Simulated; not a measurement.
Problem. These are the eigenvalues of the occupied orbitals of an atom or ion with whole-number occupations (eV). All-electron calculation, scalar-relativistic Kohn-Sham, LDA (Slater exchange, Perdew-Wang correlation), spin-unpolarised, spherical densities, finite nucleus; Fermi nuclear charge, rms radius of each element as measured or else 0.836 A^(1/3) + 0.57 fm. Program: a radial shooting solver on a logarithmic mesh with Libxc functionals.

| orbital | eigenvalue |
|---|---|
| 1s | -106945.3 |
| 2s | -19776.05 |
| 2p | -16630.58 |
| 3s | -4958.249 |
| 3p | -4076.906 |
| 3d | -3269.013 |
| 4s | -1257.738 |
| 4p | -969.2299 |
| 4d | -664.6164 |
| 4f | -336.6597 |
| 5s | -297.8681 |
| 5p | -210.3689 |
| 5d | -115.2484 |
| 6s | -74.5162 |
| 6p | -52.7670 |

Which element is it, and in what charge state? The configuration may be excited.

Solution. Z = 89, actinium, charge +4: Ac4+ in [Hg] 6p5. The list shows which subshells hold electrons but not how many an open one holds; the 1s level, -3930.2 hartree, gives Z - s = 88.7 by -(Z - s)^2/2, which with screening and relativity narrows Z to a few neighbours, and the depths of the outer levels then fix element, charge and occupations together.

Timing: the run behind this took 0.16 s (wall time) on one thread (processor not recorded).
